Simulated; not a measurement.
Consider the formal exchange of groups at the As–N bond: `CN[AsH]N` + CH₄ → `CN[AsH]C` + NH₃.

Isolated molecules relaxed with PBE0-D4/def2-TZVP; ΔE leaves out vibrations. CBS: MP2 limit from def2 TZ/QZ plus the TZ coupled-cluster correction, frozen cores. This one scheme is used for every species. DFT in def2-TZVPP. For As outer-core shells are correlated without core-valence functions, which leaves a few kJ/mol of doubt a bond. Scalar relativity is left out up to krypton. Each species was taken in one conformer, which may not be the lowest.

| species | ωB97M-V energy (Eh) |
| --- | --- |
| `CN[AsH]N` | -2387.55260 |
| CH₄ | -40.49280 |
| `CN[AsH]C` | -2371.49170 |
| NH₃ | -56.55141 |

Problem. Work out ΔE.

Solution. ΔE = (-2371.49170) + (-56.55141) − (-2387.55260) − (-40.49280) = 0.00229 Eh = +6.0 kJ/mol. CCSD(T)/CBS gives +3.0 kJ/mol.

Largest T1 diagnostic among the species: 0.011.

From PBE to PBE0 (25 % exact exchange), in def2-TZVPP and without D4, ΔE moves by −3.0 kJ/mol. In def2-TZVPP, CCSD(T) changes the Hartree–Fock value by −4.9 kJ/mol (the triples alone add +0.4 kJ/mol) and MP2 changes it by −5.6 kJ/mol.

Wall-clock times of runs on species here (4 to 12 atoms): B97M-V/def2-TZVPP single point (3 runs), 1 to 10 s each; CCSD(T)/def2-TZVPP single point (4 runs), 0.55 s to 3.2 min each. They ran on 2 to 4 threads of various AMD EPYC and Arm Neoverse processors (where recorded). Some hosts were shared, so the times are rough. The program was a development build.
